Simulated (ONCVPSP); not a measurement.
# Building the ONCV potential for vanadium (V) (PBE, fully relativistic).

```
Element                 : vanadium (V)
Generator               : ONCVPSP 4.0.1
Type                    : optimised norm-conserving Vanderbilt (ONCV)
Functional              : PBE
Relativity              : fully relativistic
Frozen core             : [Ar]
Valence charge          : 5
Reference configuration : 3d3 (charge +2)
Partial waves           : s scattering state at 0.33 Ha: rc 1.40 bohr, ncon 4, nbas 7, qcut 4.1 1/bohr, 1 projector; p scattering state at 0.2 Ha: rc 1.40 bohr, ncon 4, nbas 9, qcut 4.7 1/bohr, 2 projectors, debl 0.7 Ha; 3d: rc 1.50 bohr, ncon 4, nbas 8, qcut 8.6 1/bohr, 2 projectors, debl 4 Ha
Local potential         : polynomial inside 1.35 bohr (lpopt 2, dvloc0 2 Ha)
Core correction         : none
```

Open shells are filled in proportion to 2j + 1.

Question: Does this generation succeed?

Answer: No. ONCVPSP 4.0.1 stopped with "optimize: ERROR ps0norm > uunorm, code will stop": the continuity conditions at rc already need more norm inside rc than the all-electron wave has, so norm conservation cannot be met. It happened in the s channel.

Run time: the ONCVPSP run behind this lasted 0.19 s of wall time on one thread (processor not recorded).
